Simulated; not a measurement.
`CB(O)[SeH]` + `BC[SiH2]CC` → `BCB(C)O` + `CC[SiH2][SeH]`  (redistribution)

Isolated molecules relaxed with PBE0-D4/def2-TZVP; ΔE leaves out vibrations. CBS: MP2 limit from def2 TZ/QZ plus the TZ coupled-cluster correction, frozen cores. For Se outer-core shells are correlated without core-valence functions, which leaves a few kJ/mol of doubt a bond. Scalar relativity is left out up to krypton. One conformer a species, not always the lowest.

```json
{"level": "HF/CBS(def2)", "ΔE (kcal/mol)": "-2.4"}
{"level": "CCSD/CBS(def2)", "ΔE (kcal/mol)": "-1.3"}
```

What does CCSD(T)/CBS give? (Best estimate.)

Computed: -0.9 kcal/mol. The listed levels differ from it by -1.5, -0.4 kcal/mol.

Largest T1 diagnostic among the species: 0.012.

In def2-TZVPP, CCSD(T) changes the Hartree–Fock value by +2.1 kcal/mol (the triples alone add +0.3 kcal/mol) and MP2 changes it by +2.3 kcal/mol.

CCSD(T)/CBS has its own doubt, a few kJ/mol and more with outer-core shells, so smaller differences from it don't rank the levels.

Wall times of runs on species here (9 to 16 atoms): PBE0-D4/def2-TZVPP single point (4 runs), 2.3 to 4.9 s each; CCSD(T)/def2-TZVPP single point (4 runs), 94 s to 21 min each. They ran on 4 threads of Arm Neoverse V1 or Arm Neoverse V2. The hosts were shared, and the program was a development build.
